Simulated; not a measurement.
Results at the PBE0-D4/def2-TZVP geometry: HOMO energy (B3LYP/def2-TZVPP) -7.04 eV; HOMO–LUMO gap (ωB97M-V/def2-TZVPP) 11.81 eV; HOMO–LUMO gap (B3LYP/def2-TZVPP) 7.17 eV.

Each molecule was computed in one conformer, which needn't be the lowest.

(1) Which molecule gave them?
A. `O[C@H](S)[C@@H]1CO1`
B. `B[C](=C)[SnH3]`
C. `NCC(=O)[SeH]`
D. `OC1=NC(F)O1`

## Answers

(1) A. The others give `B[C](=C)[SnH3]`: -7.74, 9.83, 5.27; `OC1=NC(F)O1`: -7.95, 12.48, 8.02; `NCC(=O)[SeH]`: -7.00, 10.96, 5.98.

B3LYP here is the variant with VWN-RPA as its local correlation; programs differ in this.

Wall-clock time of a run on species here: PBE0-D4/def2-TZVP vibrational analysis, 5.4 min. It ran on 4 threads (processor not recorded). Development build of the program.
